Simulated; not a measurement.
Reactions of CH$_{6}$F$_{2}$Si$_{2}$, SMILES `C[SiH](F)[SiH2]F`.

Calculated with an electronic-structure code (gas phase, PBE0-D4/def2-TZVP geometries, no zero-point term in ΔE). CBS: MP2 limit from def2 TZ/QZ plus the TZ coupled-cluster correction, frozen cores. This one scheme is used for every species, atoms too. No spin–orbit coupling; open shells (•) take unrestricted orbitals. Spin–orbit coupling would lower the free atoms: a little for C, F, Si. One conformer a species, not always the lowest.

```
                                                              reaction  CCSD(T)/CBS(def2) (kJ/mol)
                             `C[SiH](F)[SiH2]F` → `C[Si]F` + `F[SiH3]`                           ?
                              `C[SiH](F)[SiH2]F` → `F[SiH2]C(F)[SiH3]`                         247
`C[SiH](F)[SiH2]F` + `CO[SiH](O)F` → `CO[SiH](F)O[SiH2]F` + `C[SiH2]F`                        -150
                          `C[SiH](F)[SiH2]F` → `C[SiH]F`• + `F[SiH2]`•                         340
                         `C[SiH](F)[SiH2]F` → C• + 2 F• + 6 H• + 2 Si•                        3990
     `C[SiH](F)[SiH2]F` + `O[SiH2]O` → `C[SiH](F)O[SiH2]O` + `F[SiH3]`                        -155
                      `C[SiH](F)[SiH2]F` + H₂ → `F[SiH2][SiH2]F` + CH₄                         -16
 `C[SiH](F)[SiH2]F` + `O[SiH](O)S` → `C[SiH](F)S[SiH](O)O` + `F[SiH3]`                           ?
                            `C[SiH](F)[SiH2]F` → `F[SiH2]F` + `C[SiH]`                           ?
```

(1) Fill in the missing values. (An estimate is asked.)

Largest T1 diagnostic: 0.014, for `F[SiH2]`•.

## Answers

(1) The program gave: `C[SiH](F)[SiH2]F` → `C[Si]F` + `F[SiH3]`: +176.5 kJ/mol; `C[SiH](F)[SiH2]F` + `O[SiH](O)S` → `C[SiH](F)S[SiH](O)O` + `F[SiH3]`: -104.6 kJ/mol; `C[SiH](F)[SiH2]F` → `F[SiH2]F` + `C[SiH]`: +199.9 kJ/mol.

Wall times of runs on species here (2 to 14 atoms): PBE0-D4/def2-TZVP relaxation (18 runs), 0.15 to 97 s each on 2 to 4 threads, plus one NVIDIA H100 GPU for 3 of the runs; PBE0-D4/def2-TZVP vibrational analysis (13 runs), 0.15 s to 2.2 min each on 2 to 4 threads. They ran on various AMD EPYC and Arm Neoverse processors (where recorded). Some hosts and some GPUs were shared, and the program was a development build.
